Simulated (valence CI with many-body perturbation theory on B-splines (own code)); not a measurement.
The numbers below are computed, except where a source is named.
# Hyperfine factors and g values of Bh CIII

Method: configuration interaction combined with many-body perturbation theory (CI+MBPT): three valence electrons over a frozen Dirac-Fock core [He], a basis of 11 s, 11 p, 9 d, 7 f, 5 g, 2 h, 1 i functions for each j, with the one-electron correlation potential Σ1, the two-electron term Σ2, the three-electron term Σ3, Breit, model QED; selected CI, second order for the rest (own B-spline code, finite nucleus).

No measured spectrum was set against this ion. As an estimate, large intervals hold to a few tenths of a per cent, small ones and those within an open d or f shell to about a per cent.

A/g_I is the dipole constant over the nuclear g factor μ/I (μ in nuclear magnetons, uniformly magnetised nucleus), B/Q the quadrupole constant per barn. Both hold the static response of the core; the bare values leave it out. Large factors of s and p1/2 electrons are usually good to 5 to 10 %; those of open d and f shells near neutrality can be off by tens of per cent, and small factors of p3/2, d and f electrons come from cancelling terms and can be off by a factor of two or in sign, in half-filled shells by more. B is blank for J = 1/2, where it vanishes, and for nearly pure S terms. Energies count from the lowest level.

Levels are named by their leading jj configuration (3d3/2^4 stands for four electrons in 3d with j = 3/2), which in mixed levels can hold well under half, so a name can repeat and another be missing. Letters in brackets count levels of one name in rising energy.

| Level | E (eV) | g | A/g_I (MHz) | A/g_I bare | B/Q (MHz/b) | B/Q bare |
| --- | --- | --- | --- | --- | --- | --- |
| (2s^2 2p1/2) J=1/2 | 0 | 0.540 | 7.29e+07 | 7.28e+07 |  |  |
| (2s 2p1/2^2) J=1/2 | 512 | 1.900 | 1.86e+08 | 1.84e+08 |  |  |
| (2s^2 2p3/2) J=3/2 | 8882 | 1.254 | 2920000 | 2980000 | 6360000 | 6360000 |
| (2s 2p1/2 2p3/2) J=3/2 [a] | 9226 | 1.566 | 3.91e+07 | 3.87e+07 | 4920000 | 4930000 |
| (2s 2p1/2 2p3/2) J=5/2 | 9264 | 1.240 | 5.37e+07 | 5.34e+07 | 6000000 | 6010000 |
| (2s 2p1/2 2p3/2) J=3/2 [b] | 9404 | 0.930 | 542000 | 804000 | 2930000 | 2940000 |
| (2s 2p1/2 2p3/2) J=1/2 | 9409 | 1.274 | -8.19e+07 | -8.11e+07 |  |  |
| (2p1/2^2 2p3/2) J=3/2 | 9919 | 1.258 | 2760000 | 2890000 | 6240000 | 6240000 |
| (2s 2p3/2^2) J=5/2 | 18136 | 1.376 | 3.99e+07 | 3.96e+07 | 334000 | 335000 |
| (2s 2p3/2^2) J=1/2 | 18326 | 1.871 | 1.88e+08 | 1.86e+08 |  |  |
| (2s 2p3/2^2) J=3/2 | 18329 | 1.129 | -3.41e+07 | -3.37e+07 | -273000 | -273000 |
| (2p1/2 2p3/2^2) J=3/2 | 18707 | 1.397 | -1.14e+07 | -1.11e+07 | 135000 | 135000 |
| (2p1/2 2p3/2^2) J=5/2 | 18720 | 1.111 | 1.69e+07 | 1.70e+07 | -11900 | -11900 |
| (2p1/2 2p3/2^2) J=1/2 | 18829 | 0.540 | 7.34e+07 | 7.32e+07 |  |  |
| (2s^2 3s) J=1/2 | 27102 | 1.950 | 5.52e+07 | 5.48e+07 |  |  |
| (2s^2 3p1/2) J=1/2 | 27257 | 0.622 | 2.28e+07 | 2.27e+07 |  |  |
| (2s 2p1/2 3s) J=1/2 [a] | 27427 | 2.341 | 1.14e+08 | 1.12e+08 |  |  |
| (2s 2p1/2 3s) J=3/2 | 27459 | 1.460 | 1.05e+08 | 1.05e+08 | -220000 | -221000 |
| (2s 2p1/2 3s) J=1/2 [b] | 27530 | 0.571 | 9.63e+07 | 9.59e+07 |  |  |
| (2s 2p1/2 3p1/2) J=1/2 [a] | 27552 | 0.198 | -2820000 | -2410000 |  |  |
| (2s 2p1/2 3p1/2) J=3/2 | 27581 | 1.015 | 9.47e+07 | 9.40e+07 | -210000 | -210000 |
| (2p3/2^3) J=3/2 | 27688 | 1.251 | 2800000 | 2940000 | -6410000 | -6420000 |
| (2s 2p1/2 3p1/2) J=1/2 [b] | 27690 | 1.832 | 1.91e+08 | 1.89e+08 |  |  |
| (2p1/2^2 3s) J=1/2 | 28019 | 1.953 | 5.45e+07 | 5.40e+07 |  |  |
| (2p1/2^2 3p1/2) J=1/2 | 28129 | 0.614 | 2.31e+07 | 2.31e+07 |  |  |
| (2s^2 3p3/2) J=3/2 | 29883 | 1.299 | 928000 | 952000 | 2130000 | 2130000 |
| (2s^2 3d3/2) J=3/2 | 29968 | 0.765 | 590000 | 591000 | 420000 | 422000 |
| (2s 2p1/2 3p3/2) J=3/2 [a] | 30205 | 1.379 | 8270000 | 8200000 | 2090000 | 2100000 |
| (2s 2p1/2 3p3/2) J=5/2 | 30240 | 1.265 | 5.27e+07 | 5.24e+07 | 1900000 | 1900000 |
| (2s 2p1/2 3p3/2) J=3/2 [b] | 30252 | 1.194 | 2.82e+07 | 2.80e+07 | 616000 | 616000 |
| (2s 2p1/2 3p3/2) J=1/2 | 30257 | 1.353 | -8.56e+07 | -8.49e+07 |  |  |
| (2s 2p1/2 3d3/2) J=3/2 [a] | 30277 | 0.585 | -1.26e+07 | -1.24e+07 | 399000 | 401000 |
| (2s 2p1/2 3d3/2) J=5/2 | 30312 | 0.947 | 5.26e+07 | 5.22e+07 | 204000 | 206000 |
| (2s 2p1/2 3d3/2) J=3/2 [b] | 30332 | 1.067 | 4.83e+07 | 4.78e+07 | 257000 | 258000 |
| (2s 2p1/2 3d3/2) J=1/2 | 30339 | 0.463 | -8.63e+07 | -8.56e+07 |  |  |
| (2s^2 3d5/2) J=5/2 | 30539 | 1.168 | 265000 | 264000 | 412000 | 414000 |
| (2p1/2^2 3p3/2) J=3/2 | 30774 | 1.294 | -156000 | -113000 | 2060000 | 2060000 |
| (2p1/2^2 3d3/2) J=3/2 | 30842 | 0.764 | 513000 | 512000 | 398000 | 400000 |
| (2s 2p1/2 3d5/2) J=5/2 [a] | 30852 | 1.279 | 1.06e+07 | 1.04e+07 | 400000 | 401000 |
| (2s 2p1/2 3d5/2) J=7/2 | 30886 | 1.181 | 3.75e+07 | 3.72e+07 | 176000 | 178000 |

Cost: the run behind this took 2 min of wall time on one thread of Arm Neoverse V1. The host was shared, so the time is rough.
